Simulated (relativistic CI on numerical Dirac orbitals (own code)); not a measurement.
Radial Dirac CI calculation of Gd II: levels, rates and radial parameters.

Command:

```sh
python run_levels.py task.json out
```

Input:

```
atom Gd  Z=64  charge=1  electrons=63
nucleus A=158  rms_radius_fm=5.1569
hamiltonian dirac-coulomb  breit=on  qed=on  c_scale=1
orbitals kli  potential=per-configuration
slater_scale 0.85
correlation p86
mixing on
configurations
  [Xe] 4f7 5d 6s
  [Xe] 4f8 6s
  [Xe] 4f8 7s
  [Xe] 4f6 6s 7s2
end
```

Hardware: one thread of Neoverse-V1, on a shared host. Rates were computed among at most 60 levels.

Task: How large is the problem, and how long does it take?

Result: 7867 determinants at the lowest M give 7867 levels; 60 SCF iterations in all; about 48 s of CPU and 0.5 GiB at the peak.
